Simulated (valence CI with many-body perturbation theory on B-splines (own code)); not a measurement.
The numbers below are computed, except where a source is named.
## Sensitivity of CI+MBPT for Og⁵³⁺

Method: relativistic CI+MBPT: five valence electrons over a frozen Dirac-Fock core [Kr] 4d10 4f14, radial functions for each j: 6 s, 6 p, 5 d, 3 f, 1 g, with the one-electron correlation potential Σ1 (screened to all orders), the two-electron term Σ2, the three-electron term Σ3, Breit, model QED; selected single and double excitations, second order for the rest, scaled by the run's own slope (own B-spline code, finite nucleus).

No measured spectrum was set against this ion. As an estimate, large intervals hold to a few tenths of a per cent, small ones and those within an open d or f shell to about a per cent. The list stops below the first excitations out of the core. The start configuration was taken from a lighter ion of the sequence.

The reference run has the lowest level (5s^2 5p1/2^2 5p3/2) J=3/2 and an ionisation energy of 2426.28 eV. Its largest variational space holds 10000 state functions.

Levels are named by their leading jj configuration (3d3/2^4 stands for four electrons in 3d with j = 3/2), which in mixed levels can hold well under half, so a name can repeat and another be missing.

Changed runs:
A. selection threshold (hartree) 2e-08 → 1e-05
B. Breit term on → off
C. scale of Σ1 1 → 0; Davidson tolerance 2e-05 → 0.0003
D. box radius (bohr) 2.7653 → 0.62 (bad on purpose)

Excitation energies of the reference run in cm⁻¹, and shifts in cm⁻¹:

```csv
Level,Reference,A,B,C
(5s^2 5p1/2^2 5d3/2) J=3/2,1535080,-3.6,+1178,-723
(5s^2 5p1/2^2 5d5/2) J=5/2,2084460,-4.6,+7531,-2612
(5s^2 5p1/2 5p3/2^2) J=3/2,3082860,-1.3,+34020,-11438
(5s^2 5p1/2 5p3/2^2) J=5/2,3118650,-3.7,+34241,-11418
(5s^2 5p1/2 5p3/2^2) J=1/2,3174030,+1.8,+33816,-11448
Ionisation energy (eV),2426.28,+0.00024,+2.21,-2.38
```

Run D: It gave no result. The program said: "need at least one array to concatenate".

Run times: 5 timed runs behind this (1 unconverged or failed) lasted 44 to 79 s of wall time each (median 74 s), on one thread of Arm Neoverse V1. The hosts were shared, so the times are rough.
